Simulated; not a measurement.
Species: the radon ion Rn46+. Configuration: [Kr] 4d4. Calculated with a radial shooting solver on a logarithmic mesh with Libxc functionals: Dirac Kohn-Sham, BLYP, spin-unpolarised, spherical densities, finite nucleus; open shells fill j = l - 1/2 first; Fermi nuclear charge, rms radius 5.6915 fm.

Normalised radial functions P(r) = r R(r) (large component), r in bohr:

r	4d3/2
0.001523	0.0003
0.002183	0.0007
0.003129	0.0017
0.004449	0.0038
0.006377	0.0090
0.00914	0.0215
0.0131	0.0505
0.01878	0.1156
0.02691	0.2511
0.03858	0.4999
0.05529	0.8682
0.07925	1.2120
0.1136	1.1298
0.1628	0.1880
0.2315	-1.2658
0.3318	-1.9739
0.4756	-1.2326
0.6817	-0.3005
0.9771	-0.0219

4d3/2: eigenvalue -2436.3 eV, 1 radial node at r = 0.171 bohr, <r> = 0.335 bohr, 90 % of the charge inside 0.489 bohr.

Cost: the calculation behind this took 0.09 s (wall time) on one thread (processor not recorded).
